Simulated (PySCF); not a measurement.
Positional isomers: azulene hydroxy+boryl. Isolated molecules, 0 K electronic values unless said otherwise. One relaxed conformer stands for each flexible species; it need not be the lowest. Strings in code marks are SMILES. All members: neutral, multiplicity 1. Level: ωB97X-D3(BJ)/def2-TZVP // PBE0-D3(BJ)/def2-SVP (PySCF). Delta-SCF ions had no search for a lower state.  The removal energy is E(N − 1 electrons) − E(N electrons) at the parent's geometry; ε(HOMO) is measured against the vacuum level.

| species | −ε(HOMO) (eV) | vertical ionisation energy (Delta-SCF) (eV) |
|---|---|---|
| `Bc1c(O)cccc2cccc1-2` (H–B–C–C torsion 91°, C–C–O–H torsion -180°) | 7.37 | 7.01 |
| `Bc1ccc2cccc-2cc1O` (H–B–C–C torsion 0°, C–C–O–H torsion -180°) | 7.50 | 7.13 |
| `Bc1ccc(O)cc2cccc1-2` (H–B–C–C torsion 0°, C–C–O–H torsion -180°) | 7.52 | 7.15 |
| `Bc1cc(O)ccc2cccc1-2` (H–B–C–C torsion 179°, C–C–O–H torsion 0°) | 7.72 | withheld |
| `Bc1ccc2cccc(O)cc1-2` (H–B–C–C torsion 0°, C–C–O–H torsion 180°) | 7.77 | 7.40 |
| `Bc1ccc2cc(O)cccc1-2` (H–B–C–C torsion 0°, C–C–O–H torsion 0°) | 7.78 | 7.40 |
| `Bc1cc2ccc(O)ccc-2c1` (H–B–C–C torsion 0°, C–C–O–H torsion 180°) | 7.81 | 7.38 |
| `Bc1ccc2cc(O)cc-2cc1` (H–B–C–C torsion 0°, C–C–O–H torsion -180°) | 7.97 | 7.56 |

Fit vertical ionisation energy (Delta-SCF) = a + b·x to the 7 complete rows by least squares, with x = −ε(HOMO) in eV. Give a, b and the rms residual, and predict the withheld value.

Means of the 7 rows: x̄ = 7.6743, ȳ = 7.29 eV. Σ(x − x̄)² = 0.27297 and Σ(x − x̄)(y − ȳ) = 0.2489, so b = 0.912 and a = ȳ − b·x̄ = 0.291 eV. The rms residual is 0.016 eV. At x = 7.72 the line gives 7.33 eV. The run for `Bc1cc(O)ccc2cccc1-2` (H–B–C–C torsion 179°, C–C–O–H torsion 0°) gave 7.32 eV, so the line is off by 0.01 eV, within twice the rms residual.

Codes: PySCF.
